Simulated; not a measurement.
Reactions of CH₅FN₂O (`NC(N)(O)F`).

Isolated molecules relaxed with PBE0-D4/def2-TZVP; ΔE leaves out vibrations. CCSD(T)/CBS is the MP2 limit (def2-TZVPP, def2-QZVPP) plus CCSD(T) − MP2 in def2-TZVPP, frozen cores. This one scheme is used for every species, atoms too. For atomizations the MP2-based limit and the directly extrapolated one differ by several kJ/mol either way, and by 10 to 25 for some Ge, Se and Sn compounds, so smaller differences from it don't rank the levels. DFT in def2-TZVPP. Open shells (•) are unrestricted, without spin–orbit coupling. Spin–orbit coupling would lower the free atoms: a little for C, F, O. One conformer a species, not always the lowest.

| reaction | ωB97M-V (kcal/mol) |
| --- | --- |
| `NC(N)(O)F` + H₂S → `NC(N)(F)S` + H₂O | 5.6 |
| `NC(N)(O)F` → C• + F• + 5 H• + 2 N• + O• | 891.9 |
| `NC(N)(O)F` + H₂O → `NC(N)(O)O` + H–F | 3.3 |
| `NC(N)(O)F` + H–F → `NC(O)(F)F` + NH₃ | -2.3 |
| `NC(N)(O)F` + `O[SiH3]` → `NC(O)(F)O[SiH3]` + NH₃ | -2.1 |
| `NC(N)(O)F` + H₂O → `NC(O)(O)F` + NH₃ | -3.0 |
| `NC(N)(O)F` + H₂ → `NC(N)O` + H–F | -4.7 |
| `NC(N)(O)F` + `SS` → `NC(N)(F)SS` + H₂O | -0.3 |

**Question.** Give the CCSD(T)/CBS values in the same order. (Best estimate.)

**Answer.** The calculation gave: 4.0, 886.2, 1.9, 0.3, -1.5, -1.5, -8.6, -2.4 kcal/mol.

Largest T1 diagnostic: 0.012, for `NC(N)(F)SS`.

Wall times of runs on species here (2 to 12 atoms): PBE0-D4/def2-TZVPP single point (15 runs), 0.05 to 4.2 s each; PBE0-D4/def2-TZVP vibrational analysis (14 runs), 0.15 s to 2.6 min each. They ran on 2 to 4 threads of various AMD EPYC, Arm Neoverse and Intel Xeon processors (where recorded). Some hosts were shared, and the program was a development build.
